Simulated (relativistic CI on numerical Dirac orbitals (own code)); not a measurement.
Calculated at this level of theory: Dirac-Coulomb-Breit CI, orbitals from a KLI potential per configuration, model QED (radiative potential, 1s self-energy scaled to tabulated hydrogen-like ionisation energies), unscaled Slater integrals (own radial code, finite nucleus).

The strongest absorption lines from the ground level of an ion, among the configurations computed and to levels below about 87.1 eV (vacuum wavelength in nm, gf): 14.330 (0.35), 14.822 (1.1), 14.882 (1), 15.019 (0.38), 15.553 (0.99), 15.561 (0.89), 15.721 (0.5), 15.821 (0.32).

(1) Which ion is it?
A. Rn XIII
B. Rn XI
C. Ra XV
D. Pb IX

Answers

(1) A. Rn XIII has 74 electrons and the ground level 5s²5p⁶5d⁶ ⁵D4; the strongest line goes to 5s²5p⁶5d⁵6p ⁵P°3. The pattern of lines fixes the number of electrons, and along that sequence the line energies rise steadily with the charge (about as its square where n changes within one kind of shell, about linearly where n is kept but much faster in heavy ions where fine structure, which grows about as Z⁴, sets the gap, and irregularly where shells cross), which fixes Z. Configurations outside the model, such as inner-shell arrays, can give stronger lines. At this charge energies of transitions that change n are usually good to better than 1 %, and those within a shell (Δn = 0) to a few per cent. Terms inside the open d or f shell come out 10 to 20 % too wide with unscaled integrals. Levels and lines within the n = 5 or 6 shells can be off by up to 10 % or somewhat more, and those that change n by about 2 %, since core polarisation is missing.

LS names give the leading component of a level, which can be under half, so a name can repeat, a term be missing and a line seem to break the LS rules.

Timing: the run behind this took 1.7 s (wall time) on one thread (processor not recorded).
